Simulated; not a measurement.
O, configuration [He] 2s2 2p4 (the NIST ground configuration). Method: non-relativistic Kohn-Sham, PBEsol, spin-polarised, spherical densities, point nucleus; open shells are filled with parallel spins first; computed with a radial shooting solver on a logarithmic mesh with Libxc functionals.

Unscreened Slater integrals over Kohn-Sham orbitals (hartree). They are taken over the spin-up orbitals.

integral      value
F0(2p,2p)   0.76035
F2(2p,2p)   0.33619
F0(2p,2s)   0.77964
G1(2p,2s)   0.47125
F0(2p,1s)    1.1123
G1(2p,1s)   0.11442
F0(2s,2s)   0.80470
F0(2s,1s)    1.1479
G0(2s,1s)  0.082809
F0(1s,1s)    4.7050

Derived for the open shells (J is the average intra-shell exchange parameter used in DFT+U). 2p: J = F2/5 = 0.06724 hartree; in LS coupling 1D lies 6 F2/25 = 0.08069 hartree above 3P.

The run behind this took 0.11 s on one thread (processor not recorded).
